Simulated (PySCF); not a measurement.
Choosing a molecule for a target property.

Species are written as SMILES; each is one conformer at its optimised geometry, gas phase, non-relativistic unless stated; the electronic structure was computed with PySCF and density fitting.

Dipoles, sizes and rotational constants follow the conformer. The torsions of the flexible species, by atom-mapped SMILES:
- `[CH2:1]=[CH:2]/[CH:3]=[CH:4]\[S:5][CH3:6]`: C1–C2–C3–C4 180°, C3–C4–S5–C6 180°
- `[F:1][C:2]([F:3])=[C:4]([F:5])[P@@H:6](=[S:7])[CH2:8][CH2:9][PH2:10]`: C2–C4–P6–S7 -64°, C4–P6–C8–C9 -177°, P6–C8–C9–P10 -49°, H–P10–C9–C8 -80°, H–P10–C9–C8 -174°
- `[CH3:1][S:2][CH2:3][C:4](=[O:5])[C:6]([F:7])([F:8])[F:9]`: C1–S2–C3–C4 76°, S2–C3–C4–O5 -90°, C3–C4–C6–F7 -115°
- `[CH3:1][CH2:2][S:3][C:4](=[O:5])[C:6]([F:7])([F:8])[F:9]`: C1–C2–S3–C4 -82°, C2–S3–C4–O5 -1°, S3–C4–C6–F7 -174°
- `[CH3:1][NH:2][C@H:3]([CH3:4])[C:5]([F:6])=[C:7]([F:8])[F:9]`: C1–N2–C3–C4 -173°, N2–C3–C5–F6 64°
- `[CH2:1]=[C:2]([CH3:3])[CH2:4]/[CH:5]=[C:6](\[CH3:7])[CH:8]([Cl:9])[Cl:10]`: C1–C2–C4–C5 -106°, C2–C4–C5–C6 -110°, C5–C6–C8–Cl9 -117°
- `[CH3:1][C:2](=[S:3])[O:4][CH2:5][C:6]([F:7])([F:8])[F:9]`: C1–C2–O4–C5 179°, C2–O4–C5–C6 174°, O4–C5–C6–F7 -59°

(1) Wanted: smallest rotational constant below 0.8 GHz (GFN2-xTB) and HOMO–LUMO gap below 6.3 eV (PBE0/pcSseg-1), at GFN2-xTB geometries. Which candidate meets both?
A. `C=C/C=C\SC`
B. `FC(F)=C(F)[P@@H](=S)CCP`
C. `CCSC(=O)C(F)(F)F`
D. `FC(C(CSC)=O)(F)F`
E. `CN[C@H](C)C(F)=C(F)F`

(2) Wanted: HOMO energy between -7.1 eV and -6.9 eV (PBE0/pcSseg-1) and dipole moment below 1.6 D (PBE0/pcSseg-1), at GFN2-xTB geometries. Which candidate meets both?
A. `C=C/C=C\SC`
B. `C=C(C)C/C=C(\C)C(Cl)Cl`
C. `CC(=S)OCC(F)(F)F`
D. `CSCC(=O)C(F)(F)F`
E. `FC(F)=C(F)[P@@H](=S)CCP`

Results:

(1) B. Computed values:
```
                species  smallest rotational constant  HOMO–LUMO gap
FC(F)=C(F)[P@@H](=S)CCP                     0.444 GHz        6.16 eV
       CCSC(=O)C(F)(F)F                     0.765 GHz        6.41 eV
       FC(C(CSC)=O)(F)F                     0.891 GHz        5.67 eV
   CN[C@H](C)C(F)=C(F)F                     0.994 GHz        7.44 eV
             C=C/C=C\SC                     1.143 GHz        5.05 eV
```

(2) C. Computed values:
| species | HOMO energy | dipole moment |
| --- | --- | --- |
| C=C(C)C/C=C(\C)C(Cl)Cl | -7.39 eV | 2.27 D |
| CSCC(=O)C(F)(F)F | -7.28 eV | 3.19 D |
| CC(=S)OCC(F)(F)F | -6.98 eV | 1.36 D |
| FC(F)=C(F)[P@@H](=S)CCP | -6.82 eV | 4.49 D |
| C=C/C=C\SC | -5.85 eV | 1.79 D |

Time and hardware: 7 timed runs behind this (PBE0/pcSseg-1 NMR shielding; inputs of 14 to 22 atoms) needed 13 to 89 s of wall time each (median 28 s), on one thread of various Arm Neoverse and Intel Xeon processors (where recorded). Some hosts were shared, so the times are rough.
